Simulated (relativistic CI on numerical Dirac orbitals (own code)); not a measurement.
Computed by Dirac-Coulomb-Breit CI, KLI orbitals optimised for each configuration, a model potential for QED, unscaled Slater integrals (own radial code, finite nucleus).

The strongest absorption lines from the ground level of an ion, among the configurations computed and to levels below about 52300 eV (vacuum wavelength in nm, gf): 0.02384 (0.017), 0.02423 (0.023), 0.02593 (0.037), 0.02687 (0.059), 0.03195 (0.092), 0.03570 (0.27), 0.08943 (0.64), 5.2396 (0.0035).

(1) Which ion is it?
A. Bk⁹⁴⁺
B. Mc¹¹²⁺
C. Mc¹¹⁴⁺
D. Sg¹⁰³⁺

## Answers

(1) B. Mc¹¹²⁺ has 3 electrons and the ground level 2s ²S1/2; the strongest line goes to 2p ²P°3/2. The pattern of lines fixes the number of electrons, and along that sequence the line energies rise steadily with the charge (about as its square where n changes within one kind of shell, about linearly where n is kept but much faster in heavy ions where fine structure, which grows about as Z⁴, sets the gap, and irregularly where shells cross), which fixes Z. Configurations outside the model, such as inner-shell arrays, can give stronger lines. At this charge energies of transitions that change n are usually good to better than 1 %, and those within a shell (Δn = 0) to a few per cent.

Run time: the calculation behind this needed 0.62 s on one thread (processor not recorded).
